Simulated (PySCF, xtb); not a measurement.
Ga(H)(Me)2(OH2) (C2H9GaO), SMILES O.[GaH]([CH3])[CH3] (of its parts, which are bonded in the computed structure), neutral, multiplicity 1.

Harmonic wavenumbers (cm⁻¹) from GFN2-xTB (xtb 6.7.1) at its own minimum, in rising order: 73, 80, 94, 97, 114, 119, 175, 228, 249, 463, 480, 524, 531, 584, 643, 656, 686, 1299, 1306, 1425, 1460, 1467, 1471, 1478, 1546, 2916, 2919, 2928, 2936, 2942, 2951, 3538, 3544.

What does PBE-D3(BJ)/def2-SVP in PySCF 2.14.0 give at its own minimum? (An estimate is asked for; the answer gives what the named calculation found.)

69, 87, 98, 120, 128, 143, 253, 390, 445, 519, 524, 558, 611, 644, 719, 734, 742, 1165, 1168, 1379, 1382, 1388, 1391, 1575, 1810, 2957, 2968, 3051, 3055, 3062, 3076, 3669, 3765. Paired by order, the mean absolute difference is 86 cm⁻¹ and the zero-point energies are 59.9 and 62.4 kcal/mol.
